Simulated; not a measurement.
Fr X, 78 electrons, occupied as [Kr] 4d10 4f14 5s1 5p6 5d10 6s1 (not the ground configuration). All-electron calculation, scalar-relativistic Kohn-Sham, PBE, spin-polarised, spherical densities, finite nucleus; open shells are filled with parallel spins first (spin-orbit coupling, left out, can overturn this in heavy ions); Fermi nuclear charge, rms radius 5.6951 fm. Program: a radial shooting solver on a logarithmic mesh with Libxc functionals.

Unscreened Slater integrals over Kohn-Sham orbitals (eV). They are taken over the spin-up orbitals.

\begin{tabular}{lr}
integral & value \\ \hline
F0(6s,6s) & 16.050 \\
F0(6s,5d) & 18.568 \\
G2(6s,5d) & 3.4967 \\
F0(6s,5p) & 19.183 \\
G1(6s,5p) & 1.8417 \\
F0(6s,5s) & 19.547 \\
G0(6s,5s) & 1.1301 \\
F0(5d,5d) & 24.898 \\
F2(5d,5d) & 13.289 \\
F4(5d,5d) & 9.0571 \\
F0(5d,5p) & 26.784 \\
F2(5d,5p) & 14.031 \\
G1(5d,5p) & 17.430 \\
G3(5d,5p) & 11.000 \\
F0(5d,5s) & 27.879 \\
G2(5d,5s) & 12.198 \\
F0(5p,5p) & 29.323 \\
F2(5p,5p) & 15.878 \\
F0(5p,5s) & 30.892 \\
G1(5p,5s) & 20.640 \\
F0(5s,5s) & 32.858 \\
\end{tabular}

The run behind this needed 0.37 s (wall time) on one thread (processor not recorded).
